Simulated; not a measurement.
## Strength of the Ge–O bond: CH5GeO2 → CH4GeO + OH

Species: CH5GeO2 `C[O][GeH][OH]`, doublet; CH4GeO `C[O][GeH]`, singlet; OH, doublet. 

Shapes, held fixed at every level: PBE0-D4/def2-TZVP. Flexible molecules stand in one conformer, not always the lowest. Programs: an electronic-structure code. The zero-point and thermal change to 298 K, harmonic and unscaled (PBE0-D4/def2-TZVP), is -11.7 kJ/mol.

Q: Estimate ΔH(298 K) of this reaction.

A: The highest level, CCSD(T)/def2-TZVPP, gives ΔH(298 K) = +273.5 kJ/mol; the levels span +187.9 to +350.5. A fragment pairs its electrons up again, so this isn't a typical strength of such a bond. The column of differences is taken from that level and isn't an error. No measured value is set beside it here. Open shells run unrestricted unless RO is named. Relativity is left out for Ge unless named. Correlated rows may include outer-core shells of Ge, which these sets cover unevenly.

| level | kind | ΔH(298 K) (kJ/mol) | less CCSD(T)/def2-TZVPP |
| --- | --- | --- | --- |
| HF/def2-SVP | Hartree–Fock | +187.9 | -85.6 |
| SPW92/def2-TZVPP | LDA | +350.5 | +77.0 |
| BHLYP-D4/def2-TZVPP | global hybrid | +250.9 | -22.6 |
| r2SCAN0-D4/def2-TZVPP | global hybrid | +280.0 | +6.5 |
| wB97M-V/def2-TZVPP | range-separated hybrid | +271.1 | -2.4 |
| CCSD/def2-SVP | coupled cluster or CI | +247.8 | -25.7 |
| CCSD/def2-TZVPP | coupled cluster or CI | +265.3 | -8.2 |
| CCSD(T)/def2-TZVPP | coupled cluster or CI | +273.5 | 0.0 |

Run times: 21 timed runs behind this (inputs of 2 to 9 atoms) needed 0.31 s to 1.9 min of wall time each (median 2.7 s), on 2 to 4 threads of AMD EPYC 7R13 or Intel Xeon 6975P-C (where recorded). Among them: BHLYP-D4/def2-TZVPP single point (3 runs), 0.45 to 2.6 s each; PBE0-D4/def2-TZVP vibrational analysis (3 runs), 2.7 to 74 s each. This isn't a like-for-like benchmark. Some hosts were shared with other jobs. The program was a development build.
